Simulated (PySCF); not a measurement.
## `CC(=O)O[SiH2]C1CCCC1`: 4 charge schemes on one density

Compound: C7H14O2Si.
Structure used (PBE0-D3(BJ)/def2-SVP), in Å, numbered top down from 1:
```
atom  x, y, z in Å
C1     3.505   -0.644    1.044
C2     2.642    0.561    1.266
O3     3.033    1.640    1.636
O4     1.350    0.326    1.011
Si5    0.230    1.615    1.242
C6    -1.428    0.855    0.836
C7    -1.817   -0.346    1.707
C8    -3.321   -0.524    1.453
C9    -3.850    0.875    1.060
C10   -2.620    1.801    1.035
H11    4.550   -0.403    1.268
H12    3.407   -0.980    0.001
H13    3.158   -1.469    1.683
H14    0.576    2.736    0.325
H15    0.267    2.052    2.667
H16   -1.401    0.532   -0.223
H17   -1.639   -0.103    2.770
H18   -1.227   -1.247    1.483
H19   -3.839   -0.942    2.328
H20   -3.478   -1.236    0.628
H21   -4.320    0.843    0.065
H22   -4.619    1.243    1.755
H23   -2.523    2.320    2.006
H24   -2.687    2.583    0.263
```

Density: PBE0/pcSseg-1 (PySCF); schemes: Mulliken, IAO, Hirshfeld and ESP-fitted. Isolated species at its PBE0-D3(BJ)/def2-SVP geometry (one conformer only).

**Question.** Atoms with like bonding are taken together and averaged. Do the Mulliken, IAO, Hirshfeld and ESP-fitted schemes agree on where the charge is highest?

**Answer.** The schemes don't all agree: Mulliken Si5 (+0.844); IAO Si5 (+0.959); Hirshfeld Si5 (+0.390); ESP-fitted C2 (+0.921).

**Question.** At which atom do the 4 schemes differ most?

**Answer.** At C2: from +0.218 (Hirshfeld) to +0.921 e (ESP-fitted), 0.703 e apart.

**Question.** What partial charge does each atom carry?

**Answer.** In e; atoms taken as equivalent share a row and are averaged (×n: the atom named and its like, n in all):

```
       atom                               environment  Mulliken     IAO  Hirshfeld  ESP-fitted
         C1          methyl carbon next to a carbonyl    -0.249  -0.465     -0.119      -0.715
         C2                           carbonyl carbon    +0.400  +0.535     +0.218      +0.921
         O3                           carbonyl oxygen    -0.409  -0.458     -0.257      -0.553
         O4  oxygen singly bound to a carbonyl carbon    -0.600  -0.586     -0.196      -0.512
        Si5                      oxygen-bound silicon    +0.844  +0.959     +0.390      +0.320
         C6               sp3 carbon bound to silicon    -0.574  -0.400     -0.117      +0.057
     C7/C10                           ring CH2 carbon    -0.202  -0.250     -0.067      -0.050
      C8/C9                           ring CH2 carbon    -0.213  -0.262     -0.067      -0.083
H11/H12/H13                           methyl hydrogen    +0.145  +0.169     +0.057      +0.196
    H14/H15                             Si–H hydrogen    -0.081  -0.128     -0.076      -0.059
        H16                          methine hydrogen    +0.149  +0.135     +0.037      +0.041
    H17/H23                        methylene hydrogen    +0.122  +0.122     +0.034      +0.033
    H18/H24                        methylene hydrogen    +0.132  +0.138     +0.039      +0.017
    H19/H22                        methylene hydrogen    +0.122  +0.135     +0.037      +0.036
    H20/H21                        methylene hydrogen    +0.121  +0.132     +0.035      +0.034
```

Mean size of the charges over all atoms: IAO 0.266 e, Mulliken 0.235 e, ESP-fitted 0.182 e, Hirshfeld 0.092 e. Each set sums to the total charge, 0, to within 0.001 e. The IAO scheme counts the electrons in orthogonalised intrinsic atomic orbitals, a minimal basis polarised so that it spans the occupied orbitals exactly. The ESP scheme fits charges at the nuclei, held to the total charge, to the electrostatic potential on points at 1.4 to 2.0 times the van der Waals radii.

Some averages cover members that differ in this geometry: C8/C9, ESP-fitted -0.151 to -0.015; C7/C10, ESP-fitted -0.116 to +0.015 e.

**Question.** Sum the charges by element, for elements with more than one atom.

**Answer.** 
```csv
element,atoms,Mulliken,IAO,Hirshfeld,ESP-fitted
C,7,-1.252,-1.354,-0.285,-0.004
O,2,-1.009,-1.044,-0.452,-1.066
H,14,+1.417,+1.439,+0.348,+0.750
```

**Question.** How closely do the schemes follow one another over all atoms?

**Answer.** Correlation coefficient and root-mean-square difference: Mulliken with IAO 0.98, 0.073 e; IAO with Hirshfeld 0.97, 0.213 e; Mulliken with Hirshfeld 0.95, 0.186 e; Hirshfeld with ESP-fitted 0.78, 0.219 e; IAO with ESP-fitted 0.78, 0.215 e; Mulliken with ESP-fitted 0.69, 0.240 e.

**Question.** How many electrons does the IAO scheme count on O3?

**Answer.** Z − q = 8 − (-0.458) = 8.458.

Timing: the PBE0/pcSseg-1 NMR shielding run behind this (24 atoms in its input) needed 74 s of wall time on one thread of Arm Neoverse V1, with a peak memory of 1.2 GiB. The host was shared with other jobs.
